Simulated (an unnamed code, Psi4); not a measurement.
Input for Psi4:
```
memory 2 GB

molecule mol {
-1 1
O     1.686044   -0.182333    0.208831
Si    0.188454   -0.020380    0.023342
F    -0.417338    1.456037   -0.311941
F    -0.812544   -0.408734    1.250692
F    -0.561975   -0.853527   -1.160688
}

set {
  basis sto-3g
  reference rks
  scf_type pk
  puream true
  d_convergence 1e-8
  dft_radial_points 99
  dft_spherical_points 590
}

energy('b3lyp')
print_variables()
```

Question: Convert this to an input for the unnamed code.

Answer: Several could match; the one computed here: 
Unnamed-code input:
```yaml
crystal:
  periodic: [false, false, false]
  atoms:
    - {symbol: O, position_ang: [1.68604415, -0.18233265, 0.20883103]}
    - {symbol: Si, position_ang: [0.18845408, -0.02037985, 0.02334165]}
    - {symbol: F, position_ang: [-0.41733793, 1.45603699, -0.31194062]}
    - {symbol: F, position_ang: [-0.81254396, -0.40873416, 1.25069193]}
    - {symbol: F, position_ang: [-0.56197481, -0.85352738, -1.16068814]}
basis:
  gaussian:
    orbitals: STO-3G
hamiltonian:
  xc: b3lyp
total_charge: -1
accuracy: high
```

Both were run: Psi4 gave -655.349054 Eh and the unnamed code -655.349055 Eh, 0.000 mEh apart.
